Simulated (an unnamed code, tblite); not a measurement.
Species of one formula, Sn19H29 (doublet), each relaxed with PBE-D4/def2-SVP in the unnamed code.

In the def2 sets Sn takes a core potential; there is no spin–orbit coupling. The xTB rows come from tblite. Correlated methods freeze 76 core orbitals; core or outer-core shells of Sn are correlated, in sets that lack core-valence functions. Single mean-field runs in def2-SVP, def2-mTZVP are fitted with def2-universal-jkfit.

Other spin states weren't relaxed.

A: Sn19H29

```xyz
48

Sn   -3.814    2.827    0.244
Sn   -0.596    5.523   -1.601
Sn   -2.058    1.823   -3.878
Sn   -1.186   -0.862   -0.295
Sn    2.190    1.828   -2.075
Sn   -2.020   -5.469    0.473
Sn    1.882   -3.452   -1.059
Sn    0.431    2.834    2.055
Sn    3.819   -0.437    1.732
Sn    0.028   -2.391    3.295
Sn   -2.836    3.912   -2.160
Sn   -1.827    1.239    1.501
Sn   -2.414   -3.526    2.465
Sn    1.376    3.927   -0.371
Sn   -0.056    0.225   -2.659
Sn    2.275   -2.803    1.651
Sn    4.369    0.503   -0.871
Sn   -0.607   -4.561   -1.780
Sn    2.579    1.528    3.334
H    -4.300    4.104    1.324
H    -5.221    1.853   -0.060
H    -1.045    6.834   -0.552
H     0.025    6.221   -3.066
H    -3.426    0.826   -4.273
H    -1.448    2.472   -5.373
H    -2.740   -1.520   -0.796
H     2.741    2.529   -3.576
H    -3.538   -6.159   -0.005
H    -1.084   -6.749    1.184
H     2.156   -1.992   -1.961
H     3.149   -4.554   -1.523
H    -0.091    4.150    3.077
H     5.356   -0.799    2.476
H    -0.152   -0.670    3.462
H     0.422   -2.992    4.882
H    -4.088    4.854   -2.923
H    -2.512    0.603    2.970
H    -3.482   -2.279    1.908
H    -3.174   -4.268    3.843
H     2.776    4.906   -0.014
H     0.362   -1.041   -3.779
H     4.924   -0.815   -1.858
H     5.677    1.648   -0.775
H    -1.537   -3.393   -2.662
H    -0.323   -5.900   -2.853
H     2.075    0.817    4.837
H     3.763    2.744    3.723
H     3.200   -4.100    2.361
```

B: Sn₁₉H₂₉

Cartesian coordinates in Å:
```
Sn -2.089 0.519 -3.264
Sn 1.060 3.643 -1.429
Sn -3.741 -0.358 1.065
Sn -0.601 2.761 2.905
Sn -4.684 -3.124 -2.421
Sn -0.264 -3.623 -3.447
Sn -1.940 -4.514 0.949
Sn 0.903 -1.498 0.036
Sn 4.682 1.219 -0.548
Sn 3.015 0.331 3.803
Sn 3.625 4.644 2.333
Sn -4.242 -0.429 -1.709
Sn -0.297 1.797 0.250
Sn 0.243 -0.952 -2.665
Sn 3.656 3.833 -0.366
Sn -1.404 -1.826 1.650
Sn 2.015 2.958 3.917
Sn -2.366 -4.623 -1.843
Sn 3.335 -0.578 1.154
H -1.840 2.232 -3.135
H -2.445 0.182 -4.937
H 0.245 5.178 -1.507
H 1.139 2.999 -3.040
H -3.698 1.247 1.725
H -5.041 -1.195 1.870
H -1.465 4.271 2.959
H -1.497 1.603 3.838
H -5.075 -3.221 -4.111
H -6.048 -3.739 -1.539
H -0.744 -3.760 -5.114
H 1.166 -4.586 -3.232
H -3.357 -5.147 1.736
H -0.598 -5.523 1.394
H 4.518 0.648 -2.181
H 6.377 1.187 -0.162
H 1.914 -0.741 4.616
H 4.544 0.211 4.621
H 3.080 6.289 2.460
H 5.251 4.598 2.947
H -5.658 0.528 -2.055
H -1.917 1.572 -0.416
H 1.623 -0.284 -3.493
H 4.650 4.930 -1.285
H -0.981 -1.667 3.333
H 2.028 3.530 5.563
H -2.665 -6.282 -2.292
H 4.323 -2.017 1.240
H 1.266 -3.223 -0.173
```

Task: Estimate which lies lowest at each level, and how far above it the others are (eV).

Result: 
```tsv
level	A	B
GFN1-xTB	0.00	0.34
GFN2-xTB	0.00	0.57
PBE-D4/def2-SVP	0.00	0.21
r2SCAN-D4/def2-SVP	0.00	0.25
r2SCAN-D4/def2-mTZVP	0.00	0.24
PBE0-D4/def2-SVP	0.00	0.24
PBE-QIDH/def2-SVP	0.00	0.23
```
Point groups (tolerance 0.1 Å): A Cs, B Cs.

Time and hardware: inputs of 48 atoms, on AMD EPYC 7R13, plus one NVIDIA H100 GPU. For example: r2SCAN-D4/def2-SVP single point in the unnamed code (2 runs), 13 to 20 s each on one NVIDIA H100 GPU, with 4 threads; PBE-D4/def2-SVP single point in the unnamed code (2 runs), 14 to 20 s each on one NVIDIA H100 GPU, with 4 threads; r2SCAN-D4/def2-mTZVP single point in the unnamed code (2 runs), 14 to 25 s each on one NVIDIA H100 GPU, with 4 threads; PBE0-D4/def2-SVP single point in the unnamed code (2 runs), 23 to 77 s each on one NVIDIA H100 GPU, with 4 threads. The hosts and some GPUs were shared, so the times are rough. The unnamed code was a development build.
